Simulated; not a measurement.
The nickel ion Ni4+, 24 electrons, occupied as [Ar] 3d6.

Method: Dirac Kohn-Sham, BLYP, spin-unpolarised, spherical densities, finite nucleus; open shells are shared between the two j in proportion to 2j + 1; Fermi nuclear charge, rms radius 3.7757 fm; computed with a radial shooting solver on a logarithmic mesh with Libxc functionals.

Energy parts (hartree):
| part | energy |
|---|---|
| total | -1516.44354 |
| kinetic | 1541.19983 |
| electron-nucleus | -3587.54854 |
| Hartree | 591.69256 |
| exchange-correlation | -61.78739 |

Orbitals (lengths in bohr, moments of r in powers of bohr; <r^-3> diverges for s and p1/2):
| orbital | occ. | eigenvalue (hartree) | <r^-3> | <r> |
|---|---|---|---|---|
| 1s1/2 | 2 | -304.1698 | - | 0.05409 |
| 2s1/2 | 2 | -38.46559 | - | 0.2447 |
| 2p1/2 | 2 | -33.86330 | - | 0.2131 |
| 2p3/2 | 4 | -33.22041 | 607.1 | 0.2163 |
| 3s1/2 | 2 | -6.34980 | - | 0.7283 |
| 3p1/2 | 2 | -4.93546 | - | 0.7513 |
| 3p3/2 | 4 | -4.84992 | 81.37 | 0.7602 |
| 3d3/2 | 2.4 | -2.52116 | 8.696 | 0.8397 |
| 3d5/2 | 3.6 | -2.51018 | 8.525 | 0.8431 |
| 4s1/2 | 0 | -1.73533 | - | 1.968 |
| 4p1/2 | 0 | -1.40518 | - | 2.190 |
| 4p3/2 | 0 | -1.39398 | 10.74 | 2.207 |

The highest occupied level is 3d5/2 at -68.306 eV. Summed over all electrons, <r^2> = 11.04 bohr^2, which gives a Langevin (diamagnetic) susceptibility term of -8.74 x 10^-6 cm^3/mol. The electron density at the nucleus is 1.961e+04 e/bohr^3.

The run behind this took 0.13 s of wall time on one thread (processor not recorded).
